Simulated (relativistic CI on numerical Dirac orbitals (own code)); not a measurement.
# Level scheme of Cn10+

These numbers are calculated, not measured: Dirac-Coulomb-Breit CI, orbitals from a KLI potential per configuration, a model potential for QED, unscaled Slater integrals (own radial code, finite nucleus).

CI space (outside the closed core [Xe] 4f14 5d10 5f14 6s2): 6p⁶6d², 6p⁶6d7s, 6p⁶7s², 6p⁶6d6f, 6p⁶6d7p, 6p⁶7s7p, 6p⁵6d³, 6p⁶6f², 6p⁶6f7s, 6p⁶6d6g, 6p⁶7p², 6p⁶5g², 6p⁶6d7d, 6p⁶5g7s, 6p⁶6f7p. Double excitations out of closed p, d and f shells are left out; levels of such configurations are missing from the list, as are those of other unlisted configurations, and high levels can miss mixing partners.

The lowest level is 6p⁶6d² ³F2, with 77 % of that term; Hund's rules for 6p⁶6d² give ³F with J = 2, in agreement.

| No. | Configuration | Term | J | E (cm⁻¹) | % | Next component (%) | Lifetime (s) |
| --- | --- | --- | --- | --- | --- | --- | --- |
| 1 | 6p⁶6d² | ³F | 2 | 0 | 77 | 20 ¹D |  |
| 2 | 6p⁶6d² | ³P | 0 | 21954 | 77 | 23 ¹S | 6.47e-01 |
| 3 | 6p⁶6d² | ³F | 3 | 36368 | 100 |  | 1.05e-03 |
| 4 | 6p⁶6d² | ³P | 2 | 46813 | 47 | 35 ¹D | 1.90e-03 |
| 5 | 6p⁶6d² | ¹G | 4 | 50224 | 56 | 44 ³F | 3.89e-02 |
| 6 | 6p⁶6d² | ³P | 1 | 50759 | 100 |  | 2.45e-03 |
| 7 | 6p⁶6d² | ³F | 4 | 82393 | 56 | 44 ¹G | 7.26e-04 |
| 8 | 6p⁶6d² | ³P | 2 | 87961 | 50 | 44 ¹D | 6.92e-04 |
| 9 | 6p⁶6d² | ¹S | 0 | 113087 | 76 | 23 ³P | 3.17e-04 |
| 10 | 6p⁶6d7s | ³D | 1 | 164210 | 100 |  | 4.28e-05 |
| 11 | 6p⁶6d7s | ³D | 2 | 168628 | 75 | 24 ¹D | 3.52e-05 |
| 12 | 6p⁶6d7s | ³D | 3 | 203924 | 100 |  | 3.32e-05 |
| 13 | 6p⁶6d7s | ¹D | 2 | 215052 | 74 | 25 ³D | 2.64e-05 |
| 14 | 6p⁶6d7p | ³F° | 2 | 277632 | 73 | 21 ¹D° | 6.52e-11 |
| 15 | 6p⁶6d7p | ³D° | 1 | 286029 | 54 | 28 ¹P° | 3.83e-11 |
| 16 | 6p⁶6d7p | ³P° | 2 | 322937 | 42 | 38 ³D° | 3.96e-11 |
| 17 | 6p⁶6d7p | ³F° | 3 | 323999 | 47 | 27 ¹F° | 4.43e-11 |
| 18 | 6p⁶7s² | ¹S | 0 | 339343 | 98 | 1 6p⁶7p² ¹S | 5.64e-08 |
| 19 | 6p⁶6d7p | ³D° | 2 | 391577 | 48 | 24 ¹D° | 1.93e-11 |
| 20 | 6p⁶6d7p | ³F° | 3 | 396987 | 51 | 35 ¹F° | 2.06e-11 |
| 21 | 6p⁶6d7p | ³P° | 1 | 397168 | 50 | 37 ³D° | 1.97e-11 |
| 22 | 6p⁵6d³(4F) | ⁵F° | 2 | 397259 | 26 | 24 ³D° | 1.09e-09 |
| 23 | 6p⁵6d³(4F) | ⁵D° | 1 | 400852 | 39 | 22 ⁵F° | 6.82e-10 |
| 24 | 6p⁶6d7p | ³P° | 0 | 401217 | 96 | 3 6p⁶7s7p ³P° | 2.33e-11 |
| 25 | 6p⁵6d³(4F) | ⁵D° | 0 | 406317 | 72 | 26 ³P° | 1.36e-09 |
| 26 | 6p⁵6d³(2D) | ³F° | 3 | 411987 | 21 | 20 ⁵F° | 8.61e-10 |
| 27 | 6p⁵6d³(4F) | ⁵D° | 3 | 424018 | 30 | 25 ⁵F° | 1.62e-09 |
| 28 | 6p⁵6d³(4P) | ⁵S° | 2 | 428446 | 34 | 19 ⁵P° | 6.18e-09 |
| 29 | 6p⁵6d³(4F) | ⁵F° | 4 | 430334 | 37 | 29 ⁵G° | 5.41e-09 |
| 30 | 6p⁶6d7p | ³D° | 3 | 433064 | 28 | 22 6p⁶6d6f ³G° | 3.55e-11 |
| 31 | 6p⁵6d³(2G) | ³F° | 2 | 433827 | 37 | 21 ⁵D° | 2.44e-10 |
| 32 | 6p⁶6d7p | ³F° | 4 | 434735 | 87 | 3 6p⁶6d6f ¹G° | 2.68e-11 |
| 33 | 6p⁶6d7p | ³P° | 2 | 435966 | 49 | 39 ¹D° | 1.98e-11 |
| 34 | 6p⁶6d7p | ³D° | 3 | 436266 | 35 | 22 ¹F° | 2.40e-11 |
| 35 | 6p⁶6d6f | ¹G° | 4 | 437766 | 18 | 14 6p⁵6d³ ³F° |  |
| 36 | 6p⁶7s7p | ³P° | 0 | 437920 | 95 | 3 6p⁶6d7p ³P° | 2.40e-11 |
| 37 | 6p⁵6d³(4F) | ³D° | 1 | 438608 | 38 | 36 ⁵D° | 2.44e-10 |
| 38 | 6p⁵6d³(4F) | ⁵G° | 5 | 439652 | 27 | 22 ³H° | 5.46e-09 |
| 39 | 6p⁶6d7p | ¹P° | 1 | 441325 | 33 | 28 ³P° | 2.07e-11 |
| 40 | 6p⁶6d6f | ³F° | 2 | 442074 | 37 | 22 ¹D° |  |
| 41 | 6p⁵6d³(4F) | ³G° | 3 | 444437 | 36 | 28 ³F° | 1.91e-10 |
| 42 | 6p⁶6d6f | ³H° | 4 | 445486 | 70 | 7 ³G° |  |
| 43 | 6p⁵6d³(2G) | ³H° | 6 | 445877 | 45 | 24 ⁵G° | 9.67e-02 |
| 44 | 6p⁵6d³(4P) | ³P° | 0 | 445888 | 52 | 28 ¹S° | 2.64e-09 |
| 45 | 6p⁶7s7p | ³P° | 1 | 448133 | 16 | 14 6p⁶6d7p ¹P° | 4.56e-11 |

Energies count from the lowest computed level; ° marks odd parity; lifetimes are radiative, by E1, M1, E2, M2, E3 decay to levels of this space only; some are left blank where a channel outside the calculation adds to the decay or the decay crosses a small, uncertain gap. Percentages are summed over parent terms; the parents shown are those of the largest component, closed shells are left out there.

The mean weight of the leading LS term, summed over parents, in these 45 levels is 56 %, and that of the leading jj configuration (from the same eigenvectors) 86 %, so jj coupling describes them better and the LS labels are nominal.

At this charge energies of transitions that change n are usually good to better than 1 %, and those within a shell (Δn = 0) to a few per cent. Terms inside the open d or f shell come out 10 to 20 % too wide with unscaled integrals. Levels and lines within the n = 5 or 6 shells can be off by up to 10 % or somewhat more, and those that change n by about 2 %, since core polarisation is missing.

LS names give the leading component of a level, which can be under half, so a name can repeat, a term be missing and a line seem to break the LS rules.

Cost: the run behind this took 3.4 s of wall time on one thread of Arm Neoverse N1. The host was shared, so the time is rough.
